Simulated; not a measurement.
The numbers below are computed, except where a source is named.
Charge is removed step by step from the 7s down level of Es, starting from [Rn] 5f11 7s(up 1, down 1). Code: a radial shooting solver on a logarithmic mesh with Libxc functionals. Model: non-relativistic Kohn-Sham, PBE, spin-polarised, spherical densities, point nucleus; open shells are filled with parallel spins first (spin-orbit coupling, left out, can overturn this in heavy ions); relativity is left out, which matters for an element this heavy.

| removed (e) | E - E(0) (eV) | eigenvalue (eV) |
|---|---|---|
| 0 | 0.000 | -3.290 |
| 0.25 | 0.946 | -4.282 |
| 0.5 | 2.143 | -5.301 |
| 0.75 | 3.600 | -6.360 |

The mean slope of the eigenvalue, de/dn, is 4.09 eV per electron.

Run times: 4 timed runs behind this took 0.19 to 0.22 s of wall time each, on one thread (processor not recorded).
